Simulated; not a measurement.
Reactions of C₂H₅GeNO (`NC#C[O][GeH3]`).

Isolated molecules relaxed with PBE0-D4/def2-TZVP; ΔE leaves out vibrations. CBS: MP2 limit from def2 TZ/QZ plus the TZ coupled-cluster correction, frozen cores. This one scheme is used for every species, atoms too. DFT in def2-TZVPP. B3LYP here is the variant with VWN-RPA as its local correlation; programs differ in this. No spin–orbit coupling; open shells (•) take unrestricted orbitals. Spin–orbit coupling would lower the free atoms: a little for C, O; clearly for Ge. For Ge outer-core shells are correlated without core-valence functions, so the limit isn't a true one: a few kJ/mol of doubt a bond, and 10 to 20 or more in all where bonds break to atoms. Scalar relativity is left out up to krypton. Each species was taken in one conformer, which may not be the lowest.

```json
{"reaction": "`NC#C[O][GeH3]` → `C=[N][GeH]1[CH2][O]1`", "CCSD/CBS(def2) (kJ/mol)": "-60", "HF/CBS(def2) (kJ/mol)": "-18", "ωB97X-V (kJ/mol)": "-58", "B3LYP-D4 (kJ/mol)": "-49", "CCSD(T)/CBS(def2) (kJ/mol)": "-69"}
{"reaction": "`NC#C[O][GeH3]` + CH₄ → `CC#C[O][GeH3]` + NH₃", "CCSD/CBS(def2) (kJ/mol)": "-47", "HF/CBS(def2) (kJ/mol)": "-43", "ωB97X-V (kJ/mol)": "-38", "B3LYP-D4 (kJ/mol)": "-36", "CCSD(T)/CBS(def2) (kJ/mol)": "-47"}
{"reaction": "`NC#C[O][GeH3]` + NH₃ → `NC#CN` + `[OH][GeH3]`", "CCSD/CBS(def2) (kJ/mol)": "-32", "HF/CBS(def2) (kJ/mol)": "-34", "ωB97X-V (kJ/mol)": "-32", "B3LYP-D4 (kJ/mol)": "-31", "CCSD(T)/CBS(def2) (kJ/mol)": "-29"}
{"reaction": "`NC#C[O][GeH3]` + `N=C=O` → `O=C=[N][GeH3]` + `NC#CO`", "CCSD/CBS(def2) (kJ/mol)": "-12", "HF/CBS(def2) (kJ/mol)": "-19", "ωB97X-V (kJ/mol)": "-10", "B3LYP-D4 (kJ/mol)": "-7", "CCSD(T)/CBS(def2) (kJ/mol)": "-10"}
{"reaction": "`NC#C[O][GeH3]` + CH₃NH₂ → `C[NH][GeH3]` + `NC#CO`", "CCSD/CBS(def2) (kJ/mol)": "33", "HF/CBS(def2) (kJ/mol)": "43", "ωB97X-V (kJ/mol)": "35", "B3LYP-D4 (kJ/mol)": "36", "CCSD(T)/CBS(def2) (kJ/mol)": "33"}
{"reaction": "`NC#C[O][GeH3]` + CH₃OH → `C[O][GeH3]` + `NC#CO`", "CCSD/CBS(def2) (kJ/mol)": "10", "HF/CBS(def2) (kJ/mol)": "12", "ωB97X-V (kJ/mol)": "9", "B3LYP-D4 (kJ/mol)": "10", "CCSD(T)/CBS(def2) (kJ/mol)": "11"}
{"reaction": "`NC#C[O][GeH3]` → `N=C1[CH2][GeH2][O]1`", "CCSD/CBS(def2) (kJ/mol)": "-202", "HF/CBS(def2) (kJ/mol)": "-174", "ωB97X-V (kJ/mol)": "-211", "B3LYP-D4 (kJ/mol)": "-190", "CCSD(T)/CBS(def2) (kJ/mol)": "-207"}
{"reaction": "`NC#C[O][GeH3]` → `C[O][GeH2][C]#N`", "CCSD/CBS(def2) (kJ/mol)": "-208", "HF/CBS(def2) (kJ/mol)": "-216", "ωB97X-V (kJ/mol)": "-198", "B3LYP-D4 (kJ/mol)": "-186", "CCSD(T)/CBS(def2) (kJ/mol)": "-208"}
{"reaction": "`NC#C[O][GeH3]` → 2 C• + Ge• + 5 H• + N• + O•", "CCSD/CBS(def2) (kJ/mol)": "3506", "HF/CBS(def2) (kJ/mol)": "2388", "ωB97X-V (kJ/mol)": "3599", "B3LYP-D4 (kJ/mol)": "3588", "CCSD(T)/CBS(def2) (kJ/mol)": "3581"}
{"reaction": "`NC#C[O][GeH3]` + SiH₄ → `[SiH3]C#C[O][GeH3]` + NH₃", "CCSD/CBS(def2) (kJ/mol)": "-128", "HF/CBS(def2) (kJ/mol)": "-122", "ωB97X-V (kJ/mol)": "-115", "B3LYP-D4 (kJ/mol)": "-117", "CCSD(T)/CBS(def2) (kJ/mol)": "-130"}
```

Largest T1 diagnostic: 0.018, for `N=C=O`.

Wall-clock times of runs on species here (4 to 11 atoms): PBE0-D4/def2-TZVPP single point (18 runs), 0.25 to 4.1 s each on 2 to 4 threads; B3LYP-D4/def2-TZVPP single point (18 runs), 0.4 to 6.5 s each on 2 to 4 threads; wB97X-V/def2-TZVPP single point (18 runs), 0.75 to 13 s each on 2 to 4 threads; PBE0-D4/def2-TZVP relaxation (18 runs), 0.85 to 31 s each on 2 to 4 threads; CCSD(T)/def2-TZVPP single point (18 runs), 0.55 s to 4.9 min each on 2 to 4 threads, plus one NVIDIA H100 GPU for one of the runs; PBE0-D4/def2-TZVP vibrational analysis (13 runs), 1.7 s to 2.8 min each on 2 to 4 threads. They ran on various AMD EPYC, Arm Neoverse and Intel Xeon processors (where recorded). Some hosts and some GPUs were shared with other jobs. The program was a development build.
